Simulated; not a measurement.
Species: neutral samarium. Configuration: [Xe] 4f6 6s1.75 5d0.25 (fractional occupations, a model configuration). Method: Dirac Kohn-Sham, PBE, spin-unpolarised, spherical densities, point nucleus; open shells fill j = l - 1/2 first; computed with a radial shooting solver on a logarithmic mesh with Libxc functionals.

Unscreened Slater integrals over Kohn-Sham orbitals (hartree). Large and small components are both included. Empty in this configuration: 4f7/2.

\begin{tabular}{lr}
integral & value \\ \hline
F0(5d3/2,5d3/2) & 0.27443 \\
F2(5d3/2,5d3/2) & 0.12971 \\
F0(5d3/2,4f5/2) & 0.37280 \\
F2(5d3/2,4f5/2) & 0.083994 \\
G1(5d3/2,4f5/2) & 0.050687 \\
G3(5d3/2,4f5/2) & 0.035657 \\
F0(5d3/2,6s1/2) & 0.22821 \\
G2(5d3/2,6s1/2) & 0.082822 \\
F0(5d3/2,5p3/2) & 0.35043 \\
F2(5d3/2,5p3/2) & 0.14570 \\
G1(5d3/2,5p3/2) & 0.16099 \\
G3(5d3/2,5p3/2) & 0.097250 \\
F0(5d3/2,4f7/2) & 0.37182 \\
F2(5d3/2,4f7/2) & 0.085267 \\
G3(5d3/2,4f7/2) & 0.036956 \\
G5(5d3/2,4f7/2) & 0.026803 \\
F0(4f5/2,4f5/2) & 0.94255 \\
F2(4f5/2,4f5/2) & 0.42904 \\
F4(4f5/2,4f5/2) & 0.26580 \\
F0(4f5/2,6s1/2) & 0.26914 \\
G3(4f5/2,6s1/2) & 0.010490 \\
F0(4f5/2,5p3/2) & 0.62585 \\
F2(4f5/2,5p3/2) & 0.22202 \\
G2(4f5/2,5p3/2) & 0.12844 \\
G4(4f5/2,5p3/2) & 0.095867 \\
F0(4f5/2,4f7/2) & 0.93349 \\
F2(4f5/2,4f7/2) & 0.42415 \\
F4(4f5/2,4f7/2) & 0.26264 \\
G2(4f5/2,4f7/2) & 0.42338 \\
G4(4f5/2,4f7/2) & 0.26219 \\
G6(4f5/2,4f7/2) & 0.18770 \\
F0(6s1/2,6s1/2) & 0.20664 \\
F0(6s1/2,5p3/2) & 0.25992 \\
G1(6s1/2,5p3/2) & 0.018680 \\
F0(6s1/2,4f7/2) & 0.26874 \\
G3(6s1/2,4f7/2) & 0.011034 \\
F0(5p3/2,5p3/2) & 0.53151 \\
F2(5p3/2,5p3/2) & 0.28490 \\
F0(5p3/2,4f7/2) & 0.62264 \\
F2(5p3/2,4f7/2) & 0.22289 \\
G2(5p3/2,4f7/2) & 0.13083 \\
G4(5p3/2,4f7/2) & 0.097299 \\
F0(4f7/2,4f7/2) & 0.92458 \\
F2(4f7/2,4f7/2) & 0.41939 \\
F4(4f7/2,4f7/2) & 0.25958 \\
F6(4f7/2,4f7/2) & 0.18580 \\
\end{tabular}

The run behind this needed 0.28 s of wall time on one thread (processor not recorded).
